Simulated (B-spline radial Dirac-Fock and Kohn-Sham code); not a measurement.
# Characteristic X-ray lines: Bk³⁰⁺

System: berkelium as Bk³⁰⁺ in the configuration 1s2 2s2 2p6 3s2 3p6 3d10 4s2 4p6 4d10 4f14 5s2 5p5.

Input of the calculation (task.json; shells as n, l, electrons):

```json
{"items": [{
  "Z": 97,
  "q": 30,
  "cfg": [[1, 0, 2], [2, 0, 2], [2, 1, 6], [3, 0, 2], [3, 1, 6], [3, 2, 10], [4, 0, 2], [4, 1, 6], [4, 2, 10], [4, 3, 14], [5, 0, 2], [5, 1, 5]],
  "A": 247,
  "rrms": 5.8153,
  "do": ["binding"]
}]}
```

Run with: `python xray_run.py task.json out`

Level of theory: Dirac-Fock ΔSCF + Breit + QED; a B-spline atomic structure program. A line energy is the difference of two single-hole energies; the list is a selection of electric-dipole transitions between resolved j subshells. Correlation and solid-state effects are left out.

| line | energy (eV) | wavelength (Å) |
| --- | --- | --- |
| Kβ2'' (K-N2) | 130033.8 | 0.095348 |
| Kβ1 (K-M3) | 126588.8 | 0.097942 |
| Kβ3 (K-M2) | 125422.6 | 0.098853 |
| Kα1 (K-L3) | 112119.6 | 0.11058 |
| Kα2 (K-L2) | 107181.9 | 0.11568 |
| Lγ2 (L1-N2) | 23746.3 | 0.52212 |
| Lγ1 (L2-N4) | 23466.9 | 0.52834 |
| Lγ5 (L2-N1) | 22664.9 | 0.54703 |
| Lβ3 (L1-M3) | 20301.4 | 0.61072 |
| Lβ1 (L2-M4) | 20033.2 | 0.61889 |
| Lβ7 (L3-O1) | 19155.7 | 0.64724 |
| Lβ4 (L1-M2) | 19135.2 | 0.64794 |
| Lβ2 (L3-N5) | 18587.5 | 0.66703 |
| Lβ15 (L3-N4) | 18529.2 | 0.66913 |
| Lη (L2-M1) | 17835.7 | 0.69514 |
| Lβ6 (L3-N1) | 17727.2 | 0.69940 |
| Lα1 (L3-M5) | 15322.1 | 0.80918 |
| Lα2 (L3-M4) | 15095.4 | 0.82134 |
| Lℓ (L3-M1) | 12898.0 | 0.96127 |
| Mγ (M3-N5) | 4118.4 | 3.0105 |
| Mβ (M4-N6) | 3878.2 | 3.1969 |
| Mα1 (M5-N7) | 3667.2 | 3.3809 |
| Mα2 (M5-N6) | 3651.6 | 3.3954 |
| Mζ2 (M4-N2) | 2818.7 | 4.3986 |
